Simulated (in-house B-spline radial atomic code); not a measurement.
Orbital energies and mean radii along the 94-electron series, configuration [Rn] 5f8. The effective charge is n√(-2ε), a non-relativistic measure. Computed with a B-spline radial code for spherical atoms: Dirac-Hartree-Fock, average of the configuration, finite nuclei.

| ion | Z | energy of 5f7/2 (Eh) | mean radius of 5f7/2 (bohr) | energy of 5f5/2 (Eh) | mean radius of 5f5/2 (bohr) | energy of 5p3/2 (Eh) | mean radius of 5p3/2 (bohr) | energy of 6s1/2 (Eh) | mean radius of 6s1/2 (bohr) | effective charge of 5f7/2 |
| --- | --- | --- | --- | --- | --- | --- | --- | --- | --- | --- |
| Cm2+ | 96 | -0.81803 | 1.2689 | -0.86737 | 1.2271 | -9.8312 | 0.71678 | -2.8196 | 1.3841 | 6.3954 |
| Bk3+ | 97 | -1.402 | 1.1603 | -1.4597 | 1.1299 | -10.766 | 0.70285 | -3.4263 | 1.3369 | 8.3725 |
| Cf4+ | 98 | -2.0594 | 1.0819 | -2.1265 | 1.0571 | -11.786 | 0.68924 | -4.0972 | 1.2908 | 10.147 |
| Es5+ | 99 | -2.7809 | 1.02 | -2.858 | 0.99859 | -12.878 | 0.67599 | -4.823 | 1.2469 | 11.792 |
| Fm6+ | 100 | -3.561 | 0.96872 | -3.649 | 0.94953 | -14.034 | 0.66313 | -5.5989 | 1.2054 | 13.344 |
| Md7+ | 101 | -4.3964 | 0.92482 | -4.4959 | 0.90728 | -15.251 | 0.65064 | -6.4224 | 1.1665 | 14.826 |
| No8+ | 102 | -5.2843 | 0.88645 | -5.396 | 0.87017 | -16.525 | 0.63854 | -7.2919 | 1.1298 | 16.255 |
| Lr9+ | 103 | -6.223 | 0.85239 | -6.3477 | 0.83711 | -17.854 | 0.62681 | -8.2062 | 1.0954 | 17.639 |
| Rf10+ | 104 | -7.2108 | 0.82179 | -7.3492 | 0.80732 | -19.236 | 0.61546 | -9.1651 | 1.063 | 18.988 |
| Db11+ | 105 | -8.2465 | 0.79404 | -8.3994 | 0.78024 | -20.67 | 0.60446 | -10.168 | 1.0324 | 20.306 |
| Sg12+ | 106 | -9.3292 | 0.76867 | -9.4974 | 0.75543 | -22.155 | 0.5938 | -11.215 | 1.0034 | 21.598 |

How does the screening of 5f7/2 change?

Z less the effective charge goes from 89.60 at Z = 96 to 84.40 at Z = 106.

Run times: 11 timed runs behind this took 1.2 to 2.7 s of wall time each (median 1.8 s), on one thread (processor not recorded).
